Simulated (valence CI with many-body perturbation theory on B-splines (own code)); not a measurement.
## Forbidden lines of Es XLIX

Computed by configuration interaction combined with many-body perturbation theory (CI+MBPT): five valence electrons over a frozen Dirac-Fock core [Kr] 4d10, radial functions for each j: 7 s, 7 p, 7 d, 7 f, 4 g, 2 h, with the one-electron correlation potential Σ1 (screened to all orders), the two-electron term Σ2, the three-electron term Σ3, Breit, model QED; selected single and double excitations, second order for the rest, scaled by the run's own slope (own B-spline code, finite nucleus).

No measured spectrum was set against this ion. As an estimate, large intervals hold to a few tenths of a per cent, small ones and those within an open d or f shell to about a per cent. Among the levels kept, up to 520 cm⁻¹ of a level comes from second order outside the variational space, and about a tenth of that is noise between levels of different J, which matters for small intervals. Only levels of the ground parity were solved; by the run's estimate the other parity begins above the list, which can be wrong where configurations are misplaced.

Lines 51 to 100 of 120 in falling wavelength, among levels below 444500 cm⁻¹, chosen from the decays that carry over 1 % of a level's rate. Wavelengths and rates use the calculated energies. Electric multipoles are in the length gauge, E1 and E2 with the static RPA response of the core. S is in atomic units (e²a₀⁴ for E2 and M2, e²a₀⁶ for E3), for M1 in squared Bohr magnetons. Weak lines are less certain than strong ones. Lines between different terms over intervals too small for the method are left out, as are lines whose strength nearly cancels. Where a level lies close to another of its J and parity, the split of strength between their lines is uncertain.

Levels are named by their leading jj configuration (3d3/2^4 stands for four electrons in 3d with j = 3/2), which in mixed levels can hold well under half, so a name can repeat and another be missing. Letters in brackets count levels of one name in rising energy.

```
λ vac (Å)                         Upper                       Lower  Type   A (s⁻¹)  S (a.u.)
    791.1     (4f5/2^4 4f7/2) J=3/2 [b]   (4f5/2^4 4f7/2) J=5/2 [a]    M1  4.73e+02  3.48e-02
    785.0  (4f5/2^3 4f7/2^2) J=11/2 [a]  (4f5/2^4 4f7/2) J=11/2 [a]    M1  3.60e+04  7.75e+00
    780.4  (4f5/2^3 4f7/2^2) J=13/2 [a]      (4f5/2^4 4f7/2) J=13/2    M1  5.16e+04  1.27e+01
    747.8  (4f5/2^3 4f7/2^2) J=13/2 [a]  (4f5/2^4 4f7/2) J=11/2 [a]    M1  2.90e+04  6.28e+00
    730.6     (4f5/2^4 4f7/2) J=7/2 [a]             (4f5/2^5) J=5/2    M1  1.03e+05  1.19e+01
    728.4   (4f5/2^3 4f7/2^2) J=7/2 [b]   (4f5/2^4 4f7/2) J=7/2 [b]    M1  5.42e+03  6.21e-01
    726.6  (4f5/2^3 4f7/2^2) J=11/2 [b]   (4f5/2^4 4f7/2) J=9/2 [b]    M1  6.96e+03  1.19e+00
    713.1   (4f5/2^3 4f7/2^2) J=5/2 [b]   (4f5/2^4 4f7/2) J=7/2 [b]    M1  1.90e+04  1.53e+00
    711.5  (4f5/2^3 4f7/2^2) J=11/2 [a]   (4f5/2^4 4f7/2) J=9/2 [a]    M1  6.25e+04  1.00e+01
    708.6  (4f5/2^3 4f7/2^2) J=15/2 [a]      (4f5/2^4 4f7/2) J=15/2    M1  8.10e+04  1.71e+01
    690.2     (4f5/2^4 4f7/2) J=7/2 [c]   (4f5/2^4 4f7/2) J=7/2 [b]    M1  8.44e+03  8.23e-01
    689.2   (4f5/2^3 4f7/2^2) J=9/2 [b]   (4f5/2^4 4f7/2) J=7/2 [b]    M1  2.69e+04  3.27e+00
    670.6     (4f5/2^4 4f7/2) J=5/2 [a]             (4f5/2^5) J=5/2    M1  8.92e+04  5.99e+00
    655.6  (4f5/2^3 4f7/2^2) J=11/2 [c]   (4f5/2^4 4f7/2) J=9/2 [b]    M1  1.86e+04  2.33e+00
    653.7   (4f5/2^3 4f7/2^2) J=3/2 [a]       (4f5/2^4 4f7/2) J=1/2    M1  8.36e+04  3.46e+00
    652.0   (4f5/2^3 4f7/2^2) J=9/2 [c]   (4f5/2^4 4f7/2) J=7/2 [b]    M1  3.25e+04  3.34e+00
    639.2     (4f5/2^4 4f7/2) J=3/2 [a]             (4f5/2^5) J=5/2    M1  5.41e+04  2.10e+00
    636.0   (4f5/2^3 4f7/2^2) J=5/2 [a]   (4f5/2^4 4f7/2) J=3/2 [a]    M1  5.73e+04  3.28e+00
    633.5  (4f5/2^3 4f7/2^2) J=17/2 [a]      (4f5/2^4 4f7/2) J=15/2    M1  6.97e+04  1.18e+01
    629.7       (4f5/2^3 4f7/2^2) J=1/2       (4f5/2^4 4f7/2) J=1/2    M1  2.29e+04  4.24e-01
    622.4   (4f5/2^3 4f7/2^2) J=9/2 [b]  (4f5/2^4 4f7/2) J=11/2 [a]    M1  1.01e+03  9.02e-02
    621.8  (4f5/2^3 4f7/2^2) J=15/2 [b]      (4f5/2^4 4f7/2) J=13/2    M1  4.58e+04  6.53e+00
    607.7   (4f5/2^3 4f7/2^2) J=5/2 [a]   (4f5/2^4 4f7/2) J=5/2 [a]    M1  9.72e+04  4.86e+00
    602.3   (4f5/2^3 4f7/2^2) J=7/2 [b]   (4f5/2^4 4f7/2) J=9/2 [a]    M1  5.14e+04  3.33e+00
    594.1   (4f5/2^3 4f7/2^2) J=3/2 [a]   (4f5/2^4 4f7/2) J=3/2 [a]    M1  4.95e+04  1.54e+00
    591.8   (4f5/2^3 4f7/2^2) J=9/2 [c]  (4f5/2^4 4f7/2) J=11/2 [a]    M1  1.14e+04  8.75e-01
    587.1   (4f5/2^3 4f7/2^2) J=9/2 [a]   (4f5/2^4 4f7/2) J=7/2 [a]    M1  1.82e+05  1.36e+01
    587.1  (4f5/2^3 4f7/2^2) J=11/2 [b]      (4f5/2^4 4f7/2) J=13/2    M1  4.82e+03  4.34e-01
    582.1         (4f5/2^4 4f7/2) J=1/2             (4f5/2^5) J=5/2    E2  7.87e+00  9.40e-04
    580.3  (4f5/2^3 4f7/2^2) J=13/2 [b]      (4f5/2^4 4f7/2) J=13/2    M1  7.71e+03  7.82e-01
    575.9     (4f5/2^4 4f7/2) J=7/2 [c]   (4f5/2^4 4f7/2) J=9/2 [a]    M1  1.03e+04  5.82e-01
    575.2   (4f5/2^3 4f7/2^2) J=9/2 [b]   (4f5/2^4 4f7/2) J=9/2 [a]    M1  1.67e+04  1.18e+00
    574.2       (4f5/2^3 4f7/2^2) J=1/2   (4f5/2^4 4f7/2) J=3/2 [a]    M1  1.27e+05  1.78e+00
    569.9   (4f5/2^3 4f7/2^2) J=9/2 [d]   (4f5/2^4 4f7/2) J=7/2 [b]    M1  5.58e+03  3.83e-01
    569.3   (4f5/2^3 4f7/2^2) J=3/2 [a]   (4f5/2^4 4f7/2) J=5/2 [a]    M1  1.16e+04  3.18e-01
    568.5  (4f5/2^3 4f7/2^2) J=11/2 [b]  (4f5/2^4 4f7/2) J=11/2 [a]    M1  1.66e+04  1.36e+00
    566.9  (4f5/2^3 4f7/2^2) J=13/2 [c]      (4f5/2^4 4f7/2) J=13/2    M1  3.17e+03  3.00e-01
    566.3   (4f5/2^3 4f7/2^2) J=5/2 [c]   (4f5/2^4 4f7/2) J=7/2 [b]    M1  1.32e+04  5.33e-01
    565.7   (4f5/2^3 4f7/2^2) J=5/2 [a]   (4f5/2^4 4f7/2) J=7/2 [a]    M1  7.16e+04  2.88e+00
    562.1  (4f5/2^3 4f7/2^2) J=13/2 [b]  (4f5/2^4 4f7/2) J=11/2 [a]    M1  8.62e+03  7.95e-01
    553.1   (4f5/2^3 4f7/2^2) J=7/2 [a]   (4f5/2^4 4f7/2) J=5/2 [a]    M1  1.06e+05  5.32e+00
    549.5  (4f5/2^3 4f7/2^2) J=13/2 [c]  (4f5/2^4 4f7/2) J=11/2 [a]    M1  2.21e+04  1.90e+00
    549.1   (4f5/2^3 4f7/2^2) J=9/2 [c]   (4f5/2^4 4f7/2) J=9/2 [a]    M1  5.09e+03  3.12e-01
    528.9  (4f5/2^3 4f7/2^2) J=11/2 [b]   (4f5/2^4 4f7/2) J=9/2 [a]    M1  4.80e+03  3.16e-01
    524.0  (4f5/2^3 4f7/2^2) J=11/2 [c]  (4f5/2^4 4f7/2) J=11/2 [a]    M1  8.74e+03  5.60e-01
    523.4   (4f5/2^3 4f7/2^2) J=9/2 [d]  (4f5/2^4 4f7/2) J=11/2 [a]    M1  4.12e+04  2.19e+00
    518.0   (4f5/2^3 4f7/2^2) J=7/2 [a]   (4f5/2^4 4f7/2) J=7/2 [a]    M1  3.44e+04  1.42e+00
    517.1  (4f5/2^3 4f7/2^2) J=17/2 [b]      (4f5/2^4 4f7/2) J=15/2    M1  5.49e+01  5.07e-03
    513.1  (4f5/2^3 4f7/2^2) J=13/2 [b]      (4f5/2^4 4f7/2) J=15/2    M1  3.08e+04  2.16e+00
    506.7   (4f5/2^3 4f7/2^2) J=5/2 [b]   (4f5/2^4 4f7/2) J=3/2 [a]    M1  3.27e+04  9.47e-01
```

Cost: the calculation behind this took 7.5 min (wall time) on one thread of Intel Xeon at 2.3 GHz. The host was shared, so the time is rough.
